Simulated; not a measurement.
input.yaml

```yaml
crystal:
  periodic: [false, false, false]
  atoms:
    - { symbol: B, position_ang: [0.010316, -0.184741, 0.03098] }
    - { symbol: F, position_ang: [0.006032, 0.149715, 1.533895] }
    - { symbol: H, position_ang: [1.064457, 0.086235, -0.465189] }
    - { symbol: H, position_ang: [-1.062514, 0.017194, -0.457343] }
    - { symbol: Br, position_ang: [0.081879, -2.330669, 0.598437] }
    - { symbol: H, position_ang: [0.04453, -1.020934, 1.68152] }
basis:
  gaussian: { orbitals: def2-SVP }
hamiltonian:
  xc: b3lyp
  dispersion: d4
md:
  timestep: 0.5
  n_steps: 200
  ensemble: nve
  temperature: 100.0
  initial_velocities: maxwell_boltzmann
  seed: 6012
```

Launched with:

```bash
$ dft run input.yaml --threads 1 --pin off --max-ram 2048MiB --backend cpu --events-out ev --progress --plain --runs-dir out
```

Hardware: 1 thread of AMD EPYC 9R45 96-Core Processor (Zen 5), on a shared host.

Task: Roughly how long does this run take, and how much memory?

Result: 3 min, with a peak of 0.19 GiB, for 201 ionic steps.
